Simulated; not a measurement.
Values are calculated unless marked as measured or tabulated.
All-electron atom: Pr4+ in [Kr] 4d10 4f1 5s2 5p5 6p1 (not the ground configuration). Level of theory: Dirac Kohn-Sham, BLYP, spin-unpolarised, spherical densities, finite nucleus; open shells fill j = l - 1/2 first; Fermi nuclear charge, rms radius 4.8919 fm (a radial shooting solver on a logarithmic mesh with Libxc functionals).

Normalised radial functions P(r) = r R(r) (large component), r in bohr:

```
   r/bohr * 5p1/2 (the largest magnitude, 0.927, reaches the edge; | marks zero)
 0.003265                             *
 0.004389                             *
 0.005901                             |*
 0.007997                             |*
  0.01075                             | *
  0.01446                             | *
  0.01959                             |   *
  0.02634                             |    *
  0.03541                             |     *
    0.048                             |      *
  0.06453                             |     *
  0.08676                             |  *
   0.1166                          *  |
   0.1581                    *        |
   0.2125                    *        |
   0.2858                           * |
   0.3873                             |         *
   0.5207                             |              *
      0.7                             |    *
   0.9487              *              |
    1.276  *                          |
    1.715    *                        |
    2.306               *             |
    3.125                         *   |
    4.201                            *|
    5.648                             *
    7.655                             *
    10.29                             *
```

5p1/2: eigenvalue -68.458 eV, 3 radial nodes at r = 0.100, 0.300, 0.757 bohr, <r> = 1.54 bohr, 90 % of the charge inside 2.21 bohr.

Run time: the calculation behind this took 0.21 s of wall time on one thread (processor not recorded).
